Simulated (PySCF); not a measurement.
Geometry:
```json
{"atom": "C1", "x (Å)": "-0.812", "y (Å)": "-1.478", "z (Å)": "-1.092"}
{"atom": "C2", "x (Å)": "-0.740", "y (Å)": "-0.395", "z (Å)": "-0.309"}
{"atom": "C3", "x (Å)": "-1.423", "y (Å)": "-0.341", "z (Å)": "1.026"}
{"atom": "C4", "x (Å)": "0.052", "y (Å)": "0.824", "z (Å)": "-0.743"}
{"atom": "C5", "x (Å)": "-0.823", "y (Å)": "2.074", "z (Å)": "-0.843"}
{"atom": "C6", "x (Å)": "1.266", "y (Å)": "1.072", "z (Å)": "0.163"}
{"atom": "Ge7", "x (Å)": "2.436", "y (Å)": "-0.487", "z (Å)": "0.407"}
{"atom": "H8", "x (Å)": "-0.319", "y (Å)": "-1.510", "z (Å)": "-2.068"}
{"atom": "H9", "x (Å)": "-1.364", "y (Å)": "-2.370", "z (Å)": "-0.782"}
{"atom": "H10", "x (Å)": "-2.224", "y (Å)": "0.416", "z (Å)": "1.033"}
{"atom": "H11", "x (Å)": "-1.870", "y (Å)": "-1.310", "z (Å)": "1.285"}
{"atom": "H12", "x (Å)": "-0.720", "y (Å)": "-0.065", "z (Å)": "1.829"}
{"atom": "H13", "x (Å)": "0.435", "y (Å)": "0.602", "z (Å)": "-1.754"}
{"atom": "H14", "x (Å)": "-0.246", "y (Å)": "2.918", "z (Å)": "-1.251"}
{"atom": "H15", "x (Å)": "-1.689", "y (Å)": "1.903", "z (Å)": "-1.500"}
{"atom": "H16", "x (Å)": "-1.200", "y (Å)": "2.383", "z (Å)": "0.145"}
{"atom": "H17", "x (Å)": "0.947", "y (Å)": "1.416", "z (Å)": "1.162"}
{"atom": "H18", "x (Å)": "1.879", "y (Å)": "1.887", "z (Å)": "-0.256"}
{"atom": "H19", "x (Å)": "1.789", "y (Å)": "-1.535", "z (Å)": "1.331"}
{"atom": "H20", "x (Å)": "3.763", "y (Å)": "-0.028", "z (Å)": "1.047"}
{"atom": "H21", "x (Å)": "2.744", "y (Å)": "-1.139", "z (Å)": "-0.955"}
```

Geometry: PBE0-D3(BJ)/def2-SVP; GIAO absolute shieldings from PySCF 2.14, gas phase, non-relativistic, averaged over equivalent atoms.

At PBE0/pcSseg-1 (213 basis functions, 85 s wall time on 1 thread of an Arm Neoverse N1, shared host):
| atoms | σ (ppm) |
| --- | --- |
| C2 | 26.6 |
| C1 | 64.4 |
| C4 | 140.6 |
| C5 | 159.1 |
| C3 | 167.0 |
| C6 | 168.0 |
| Ge7 | 1557.0 |
| H8 | 26.15 |
| H9 | 26.27 |
| H19/H20/H21 | 27.62 |
| H13 | 29.13 |
| H10/H11/H12 | 29.64 |
| H14/H15/H16 | 30.13 |
| H18 | 30.38 |
| H17 | 30.46 |

Estimate the result of repeating the calculation with PBE/pcSseg-1.

Answers


```
      atoms  σ at PBE/pcSseg-1  change
         C2               23.1    -3.5
         C1               62.4    -2.0
         C4              133.0    -7.6
         C5              154.0    -5.1
         C3              162.4    -4.6
         C6              161.2    -6.8
        Ge7             1504.3   -52.7
         H8              26.11   -0.04
         H9              26.25   -0.02
H19/H20/H21              27.48   -0.14
        H13              28.95   -0.18
H10/H11/H12              29.55   -0.09
H14/H15/H16              30.04   -0.09
        H18              30.17   -0.21
        H17              30.24   -0.22
```

The largest change is at Ge7 (germanium bonded to C, 3 H). Cost: 213 basis functions, 96 s wall time on 1 thread of an Arm Neoverse N1, shared host. The order of the carbon signals changes between the two levels.

Relativistic effects, spin–orbit coupling among them, are left out; they matter for Ge and for the light atoms bonded to it.
